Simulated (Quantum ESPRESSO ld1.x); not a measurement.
All-electron atom: Ra I in [Rn] 7p2 (not the ground configuration). All-electron calculation, scalar-relativistic Kohn-Sham, LDA (Slater exchange, Perdew-Wang correlation), spin-polarised, spherical densities, point nucleus; open shells are filled with parallel spins first. Program: ld1.x of Quantum ESPRESSO 7.5.

Unscreened Slater integrals over Kohn-Sham orbitals (hartree). They are taken over the spin-up orbitals. Empty in this configuration: 7s.

F0(7p,7p): 0.14751
F2(7p,7p): 0.081364
F0(7p,6p): 0.18597
F2(7p,6p): 0.040704
G0(7p,6p): 0.0070684
G2(7p,6p): 0.0096440
F0(7p,6s): 0.18896
G1(7p,6s): 0.012687
F0(7p,5d): 0.19351
F2(7p,5d): 0.018465
G1(7p,5d): 0.0040024
G3(7p,5d): 0.0039505
F0(7p,7s): 0.16637
G1(7p,7s): 0.091587
F0(6p,6p): 0.43302
F2(6p,6p): 0.23588
F0(6p,6s): 0.47530
G1(6p,6s): 0.29509
F0(6p,5d): 0.53083
F2(6p,5d): 0.17384
G1(6p,5d): 0.055490
G3(6p,5d): 0.051286
F0(6p,7s): 0.24729
G1(6p,7s): 0.024844
F0(6s,6s): 0.53907
F0(6s,5d): 0.63558
G2(6s,5d): 0.11681
F0(6s,7s): 0.25319
G0(6s,7s): 0.010136
F0(5d,5d): 0.90319
F2(5d,5d): 0.47797
F4(5d,5d): 0.32384
F0(5d,7s): 0.26263
G2(5d,7s): 0.0090899
F0(7s,7s): 0.20135

Derived for the open shells (J is the average intra-shell exchange parameter used in DFT+U). 7p: J = F2/5 = 0.01627 hartree.

Cost: the run behind this took 1.7 s of wall time on one thread (processor not recorded).
